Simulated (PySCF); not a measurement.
**[Tl(OCH3)2]+: from a saddle point downhill**

PySCF 2.14.0, RKS B3LYP, Tl def2-SVP with ECP60, O def2-SVP, C def2-SVP, H def2-SVP; non-relativistic Hamiltonian with scalar-relativistic core potentials where named; density fitting; no spin-orbit coupling. Relaxed within the symmetry of its start, the geometry (C2v) is

```xyz
11

Tl    0.0000    0.0000    0.0558
O     1.9985    0.0000    0.3452
C     2.9914    0.0000   -0.6970
H     2.5809    0.0000   -1.7182
H     3.6039    0.9059   -0.5666
H     3.6039   -0.9059   -0.5666
O    -1.9985    0.0000    0.3452
C    -2.9914    0.0000   -0.6970
H    -2.5809    0.0000   -1.7182
H    -3.6039   -0.9059   -0.5666
H    -3.6039    0.9059   -0.5666
```

and its lowest harmonic modes are -208, -205, 48, 64, 89, 236 cm⁻¹ (negative: unstable). It was moved along the lowest mode and relaxed again, within the group Cs that the move left.

Problem. Where does it end, and how much lower?

Solution. In Cs, 0.160 eV lower, after 17 steps:
```xyz
11

Tl    0.0000    0.2676   -0.0434
O     2.0137    0.4317    0.2279
C     2.9816   -0.0722   -0.6925
H     2.9107    0.3902   -1.6895
H     3.9399    0.2395   -0.2366
H     2.9719   -1.1710   -0.7629
O    -2.0137    0.4317    0.2279
C    -2.9816   -0.0722   -0.6925
H    -2.9107    0.3902   -1.6895
H    -2.9719   -1.1710   -0.7629
H    -3.9399    0.2395   -0.2366
```

Problem. How do the contacts change?

Solution. 
```tsv
contact	saddle (Å)	end (Å)
Tl1–O2 (OCH3)	2.019	2.038
Tl1–O7 (OCH3)	2.019	2.038
```


Problem. Is the end a minimum?

Solution. Probably not: 1 of the modes stay unstable (below −25 cm⁻¹), though so soft as to be near the noise; lowest modes -34, 66, 73, 189, 208, 235 cm⁻¹.

State: singlet.

Time and hardware: 4 timed runs behind this (inputs of 11 atoms) took 89 s to 2.7 min of wall time each, on 2 threads of Intel Xeon Platinum 8488C (Sapphire Rapids). The hosts were shared with other jobs.
